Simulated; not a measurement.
Results of a calculation; reference values are marked as such.
All-electron atom: the neptunium ion Np+ in [Rn] 5f4 6d1 7p1 (not the ground configuration).

Code: a radial shooting solver on a logarithmic mesh with Libxc functionals. Model: Dirac Kohn-Sham, BLYP, spin-unpolarised, spherical densities, finite nucleus; open shells are shared between the two j in proportion to 2j + 1; Fermi nuclear charge, rms radius 5.7436 fm.

Energy parts (eV):
total: -785345.49
kinetic: 965992.67
electron-nucleus: -2029759.62
Hartree: 291732.64
exchange-correlation: -13311.18

Orbitals (lengths in bohr, moments of r in powers of bohr; <r^-3> diverges for s and p1/2):
orbital	occ.	eigenvalue (eV)	<r^4>	<r^-3>	<r>	small-component weight
1s1/2	2	-118752.2	1.853e-07	-	0.01344	1.30e-01
2s1/2	2	-22278.49	0.00002500	-	0.05562	3.08e-02
2p1/2	2	-21515.41	0.00001422	-	0.04494	3.10e-02
2p3/2	4	-17475.83	0.00002734	36760	0.05530	2.61e-02
3s1/2	2	-5649.983	0.0008884	-	0.1448	1.06e-02
3p1/2	2	-5297.286	0.0007505	-	0.1359	1.06e-02
3p3/2	4	-4363.953	0.001208	9160	0.1545	9.13e-03
3d3/2	4	-3798.242	0.0007625	1632	0.1332	9.02e-03
3d5/2	6	-3609.930	0.0008734	1248	0.1387	8.66e-03
4s1/2	2	-1454.785	0.01794	-	0.3146	3.86e-03
4p1/2	2	-1294.278	0.01819	-	0.3126	3.77e-03
4p3/2	4	-1049.601	0.02802	2430	0.3494	3.21e-03
4d3/2	4	-792.1382	0.02923	407.1	0.3456	3.00e-03
4d5/2	6	-747.2732	0.03291	302.8	0.3566	2.86e-03
4f5/2	6	-408.7178	0.03450	75.21	0.3448	2.52e-03
4f7/2	8	-396.9165	0.03654	70.29	0.3502	2.47e-03
5s1/2	2	-331.1326	0.3200	-	0.6537	1.26e-03
5p1/2	2	-268.1005	0.3822	-	0.6788	1.16e-03
5p3/2	4	-209.3342	0.5944	581.3	0.7580	9.68e-04
5d3/2	4	-116.5667	1.001	80.82	0.8465	7.72e-04
5d5/2	6	-107.8206	1.142	59.23	0.8745	7.30e-04
5f5/2	1.71429	-11.9093	12.37	6.579	1.376	3.29e-04
5f7/2	2.28571	-10.9363	14.47	5.953	1.419	3.13e-04
6s1/2	2	-56.8800	7.691	-	1.440	3.07e-04
6p1/2	2	-38.5104	12.49	-	1.607	2.45e-04
6p3/2	4	-28.8691	22.01	91.00	1.845	1.86e-04
6d3/2	0.4	-9.2093	140.7	6.130	2.789	7.84e-05
6d5/2	0.6	-8.5673	171.1	4.272	2.928	7.07e-05
7p1/2	0.333333	-6.7911	740.4	-	4.458	3.13e-05
7p3/2	0.666667	-5.7479	1194	10.20	5.047	2.50e-05

The highest occupied level is 7p3/2 at -5.748 eV. Summed over all electrons, <r^2> = 89.42 bohr^2, which gives a Langevin (diamagnetic) susceptibility term of -70.8 x 10^-6 cm^3/mol. The electron density at the nucleus is 6.757e+06 e/bohr^3.

Time and hardware: the run behind this took 0.3 s of wall time on one thread (processor not recorded).
